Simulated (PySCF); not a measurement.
C8H11P.
Atom-mapped SMILES: `[CH:1]#[C:2][CH2:3][P@@:4]1(=[CH2:5])[CH:6]=[C:7]1[CH2:8][CH3:9]` (hydrogens: H10 on C1; H11, H12 on C3; H13, H14 on C5; H15 on C6; H16, H17 on C8; H18, H19, H20 on C9)

Theory: PySCF 2.14.0, density-fitted response routines, TDDFT wB97X-D/def2-SVPD, vertical, gas phase, core orbitals frozen in the response. Geometry: PBE0-D3(BJ)/def2-SVP, one conformer, isolated molecule. Torsions of this conformer, `[CH:1]#[C:2][CH2:3][P@@:4]1(=[CH2:5])[CH:6]=[C:7]1[CH2:8][CH3:9]`: C2–C3–P4–C5 164°, C6–C7–C8–C9 3°.

Orbital energies (eV): HOMO-3 -10.12, HOMO-2 -9.91, HOMO-1 -9.66, HOMO -6.86, LUMO 1.47, LUMO+1 2.04, LUMO+2 2.32.

Computed singlets:

| state | E (eV) | f |
| --- | --- | --- |
| S1 | 3.86 | 0.0026 |
| S2 | 4.94 | 0.043 |
| S3 | 5.17 | 0.011 |
| S4 | 5.67 | 0.063 |
| S5 | 6.01 | 0.0044 |
| S6 | 6.15 | 0.031 |
| S7 | 6.28 | 0.042 |
| S8 | 6.45 | 0.086 |
| S9 | 6.48 | 0.075 |
| S10 | 6.53 | 0.026 |

Assign a leading configuration to S1 and S3 and set E beside the orbital difference Δε.

```tsv
state	leading configuration	weight	Δε (eV)	E (eV)	E − Δε (eV)	f	other configurations
S1	HOMO→LUMO	0.94	8.33	3.86	-4.48	0.0026	–
S3	HOMO→LUMO+2	0.64	9.18	5.17	-4.01	0.011	H→L+3 (15%)
```

E − Δε runs from -4.48 to -4.01 eV. Among themselves, these states come in the order of their orbital differences.

H and L stand for HOMO and LUMO. The other states: S2 4.94 eV, f 0.043, H→L+1 (56%), H→L+3 (17%), H→L+5 (15%); S4 5.67 eV, f 0.063, H→L+3 (28%), H→L+2 (22%), H→L+7 (10%); S5 6.01 eV, f 0.0044, H→L+4 (62%), H→L+11 (10%); S6 6.15 eV, f 0.031, H→L+7 (24%), H→L+4 (18%), H→L+9 (16%); S7 6.28 eV, f 0.042, H→L+8 (38%), H→L+5 (17%), H→L+1 (16%); S8 6.45 eV, f 0.086, H→L+6 (14%), H-2→L+2 (13%), H→L+9 (9%); S9 6.48 eV, f 0.075, H-2→L+2 (19%), H→L+6 (16%); S10 6.53 eV, f 0.026, H→L+6 (24%), H→L+7 (19%), H→L+9 (14%).

Pair triplets and singlets of the same leading configuration (75% or more in both) and give the splittings.

```
configuration  triplet  E(T) (eV)  singlet  E(S) (eV)  E(S) − E(T) (eV)
    HOMO→LUMO       T1       3.54       S1       3.86             +0.32
```

The 4 triplets are Tamm–Dancoff values, the singlets full response.

Summed over the main configurations (up to three a state, each over 8%) of all 10 singlets, the electron leaves HOMO with weight 6.18 and HOMO-2 with weight 0.33.

All these states lie below the vertical ionisation energy of 6.83 eV (ΔSCF).

Timing: the TDDFT wB97X-D/def2-SVPD run behind this (20 atoms in its input) took 2.1 min on one thread of Arm Neoverse V2, with a peak memory of 1.3 GiB. The host was shared, so the time is rough.
